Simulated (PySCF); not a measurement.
Isomers of C10H11N, mass 145.089 u with the commonest isotopes. Level of theory: PBE0/pcSseg-1 in PySCF (dipole) on a GFN2-xTB geometry, gas phase. One conformer each, none proved a minimum here; rigid rotors.

Problem. Order these by rotational constant C, smallest first.
A. `[CH2:1]=[CH:2]/[CH:3]=[CH:4]/[CH:5]=[CH:6]\[n:7]1[cH:8][cH:9][cH:10][cH:11]1` with C1–C2–C3–C4 -179°, C3–C4–C5–C6 -174°, C5–C6–N7–C8 31°
B. `[CH3:1][c:2]1[cH:3][cH:4][cH:5][c:6]([C@H:7]([CH3:8])[C:9]#[N:10])[cH:11]1` with C5–C6–C7–C8 -103°
C. `[CH:1]1=[CH:2][CH2:3][C:4]([n:5]2[cH:6][cH:7][cH:8][cH:9]2)=[CH:10][CH2:11]1` with C3–C4–N5–C6 -158°, C1–C2–C3–C4 12°, C2–C3–C4–N5 167°, C4–C10–C11–C1 10°, C2–C1–C11–C10 -10°
D. `[CH2:1]=[C:2]=[C:3]([CH3:4])[n:5]1[cH:6][cH:7][cH:8][c:9]1[CH:10]=[CH2:11]` with C2–C3–N5–C6 -144°, C8–C9–C10–C11 17°
E. `[CH3:1][CH2:2][CH2:3][c:4]1[cH:5][cH:6][cH:7][c:8]([C:9]#[N:10])[cH:11]1` with C1–C2–C3–C4 180°, C2–C3–C4–C5 -89°

Solution. A (407.1 MHz), E (488.1 MHz), C (586.3 MHz), B (644.3 MHz), D (666.3 MHz).

Problem. Order these by rotational constant B, smallest first.
A. `CC1=CC2=CC=CC=C2N1C` (1,2-dimethylindole)
B. `[CH:1]1=[CH:2][CH2:3][C:4]([n:5]2[cH:6][cH:7][cH:8][cH:9]2)=[CH:10][CH2:11]1` with C3–C4–N5–C6 -158°, C1–C2–C3–C4 12°, C2–C3–C4–N5 167°, C4–C10–C11–C1 10°, C2–C1–C11–C10 -10°
C. `[CH2:1]=[CH:2]/[CH:3]=[CH:4]/[CH:5]=[CH:6]\[n:7]1[cH:8][cH:9][cH:10][cH:11]1` with C1–C2–C3–C4 -179°, C3–C4–C5–C6 -174°, C5–C6–N7–C8 31°
D. `[CH3:1][CH2:2][CH2:3][c:4]1[cH:5][cH:6][cH:7][c:8]([C:9]#[N:10])[cH:11]1` with C1–C2–C3–C4 180°, C2–C3–C4–C5 -89°
E. `[CH2:1]=[C:2]=[C:3]([CH3:4])[n:5]1[cH:6][cH:7][cH:8][c:9]1[CH:10]=[CH2:11]` with C2–C3–N5–C6 -144°, C8–C9–C10–C11 17°
F. `[CH3:1][c:2]1[cH:3][cH:4][cH:5][c:6]([C@H:7]([CH3:8])[C:9]#[N:10])[cH:11]1` with C5–C6–C7–C8 -103°

Solution. C (456.6 MHz), D (598.8 MHz), B (693.8 MHz), F (784.3 MHz), A (920.1 MHz), E (1113 MHz).

Problem. Order these by rotational constant A, largest first.
A. 1,2-dimethylindole (`Cc1cc2ccccc2n1C`)
B. `[CH2:1]=[CH:2]/[CH:3]=[CH:4]/[CH:5]=[CH:6]\[n:7]1[cH:8][cH:9][cH:10][cH:11]1` with C1–C2–C3–C4 -179°, C3–C4–C5–C6 -174°, C5–C6–N7–C8 31°
C. `[CH2:1]=[C:2]=[C:3]([CH3:4])[n:5]1[cH:6][cH:7][cH:8][c:9]1[CH:10]=[CH2:11]` with C2–C3–N5–C6 -144°, C8–C9–C10–C11 17°
D. `[CH3:1][c:2]1[cH:3][cH:4][cH:5][c:6]([C@H:7]([CH3:8])[C:9]#[N:10])[cH:11]1` with C5–C6–C7–C8 -103°
E. `[CH:1]1=[CH:2][CH2:3][C:4]([n:5]2[cH:6][cH:7][cH:8][cH:9]2)=[CH:10][CH2:11]1` with C3–C4–N5–C6 -158°, C1–C2–C3–C4 12°, C2–C3–C4–N5 167°, C4–C10–C11–C1 10°, C2–C1–C11–C10 -10°
F. `[CH3:1][CH2:2][CH2:3][c:4]1[cH:5][cH:6][cH:7][c:8]([C:9]#[N:10])[cH:11]1` with C1–C2–C3–C4 180°, C2–C3–C4–C5 -89°

Solution. E (3266 MHz), B (3121 MHz), A (2467 MHz), F (2103 MHz), D (1791 MHz), C (1404 MHz).

| SMILES | point group | Ia (u·Å²) | Ib (u·Å²) | Ic (u·Å²) | κ | μa (D) | μb (D) | μc (D) |
| --- | --- | --- | --- | --- | --- | --- | --- | --- |
| CCCc1cccc(C#N)c1 | C1 | 240.33 | 843.93 | 1035.37 | -0.86 | 4.14 | 2.81 | 0.07 |
| C=C=C(C)n1cccc1C=C | C1 | 359.83 | 454.04 | 758.47 | 0.21 | 1.91 | 0.52 | 0.23 |
| Cc1cccc([C@H](C)C#N)c1 | C1 | 282.16 | 644.35 | 784.42 | -0.76 | 2.20 | 2.55 | 1.91 |
| C=C/C=C/C=C\n1cccc1 | C1 | 161.94 | 1106.72 | 1241.55 | -0.96 | 0.50 | 0.90 | 0.06 |
| C1=CCC(n2cccc2)=CC1 | C1 | 154.75 | 728.44 | 861.95 | -0.92 | 1.71 | 0.07 | 0.11 |
| Cc1cc2ccccc2n1C | near Cs | 204.87 | 549.28 | 747.84 | -0.73 | 2.64 | 1.43 | 0.01 |

Timing: 6 timed runs behind this (PBE0/pcSseg-1 NMR shielding; inputs of 22 atoms) took 46 s to 2.8 min of wall time each (median 57 s), on one thread of various Arm Neoverse and Intel Xeon processors (where recorded). Some hosts were shared, so the times are rough.
